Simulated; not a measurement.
System: AlH4SF, charge 0, singlet. AlH4SF (SMILES S.[F][AlH2]).
B3LYP-D3(BJ)/def2-TZVP minimum from the program:
```xyz
7

Al    -0.4710    -0.6138    -0.8231
H      0.0100    -2.0999    -0.5922
H     -1.9909    -0.1886    -0.8724
F      0.6003     0.3890    -1.6333
S      0.0799     0.3068     1.5228
H      1.4128     0.2585     1.3487
H      0.0104     1.5981     1.1524
```
Charge 0, spin multiplicity 1.

Total energies in hartree. Open shells are spin-unrestricted; no spin-orbit coupling. Cores are frozen in correlated methods. No relativity. For partners of very few electrons the exact lower level stands in for a higher one.

```csv
species,HF/cc-pV(T+d)Z,CCSD(T)/cc-pV(T+d)Z,HF/cc-pV(Q+d)Z,CCSD(T)/cc-pV(Q+d)Z,CCSD(T)/cc-pV(D+d)Z,CCSDT(Q)/cc-pV(D+d)Z
1: AlH4SF (SMILES S.[F][AlH2]),-741.36386,-741.95618,-741.38090,-742.01790,-741.75909,-741.76078
2: Al (doublet),-241.87908,-241.93131,-241.88044,-241.93374,-241.92191,-241.92229
3: H (doublet),-0.49981,-0.49981,-0.49995,-0.49995,-0.49928,-0.49928
4: F (doublet),-99.40552,-99.62036,-99.41377,-99.65026,-99.52757,-99.52776
5: S (triplet),-397.50938,-397.65444,-397.51264,-397.66785,-397.60412,-397.60456
```

Task: Work out the atomisation energy (electronic, to ground-state atoms) in kJ/mol: take Hartree-Fock from cc-pV(Q+d)Z, extrapolate the CCSD(T) correlation energy as X^-3 (X = 3, 4), and add CCSDT(Q) - CCSD(T) in cc-pV(D+d)Z. 1 hartree = 2625.5 kJ/mol.

Result: 
Species 1: correlation (64·(-0.63700) - 27·(-0.59232))/37 = -0.66960; step -0.00169; E1 = -741.38090 + (-0.66960) + (-0.00169) = -742.05219
Species 2: correlation (64·(-0.05330) - 27·(-0.05223))/37 = -0.05408; step -0.00038; E2 = -241.88044 + (-0.05408) + (-0.00038) = -241.93490
Species 3: correlation (64·(0.00000) - 27·(0.00000))/37 = 0.00000; step +0.00000; E3 = -0.49995 + (0.00000) + (+0.00000) = -0.49995
Species 4: correlation (64·(-0.23649) - 27·(-0.21484))/37 = -0.25229; step -0.00019; E4 = -99.41377 + (-0.25229) + (-0.00019) = -99.66625
Species 5: correlation (64·(-0.15521) - 27·(-0.14506))/37 = -0.16262; step -0.00044; E5 = -397.51264 + (-0.16262) + (-0.00044) = -397.67570
-1·E1 +1·E2 +4·E3 +1·E4 +1·E5 = 0.77554 hartree = 2036.2 kJ/mol.
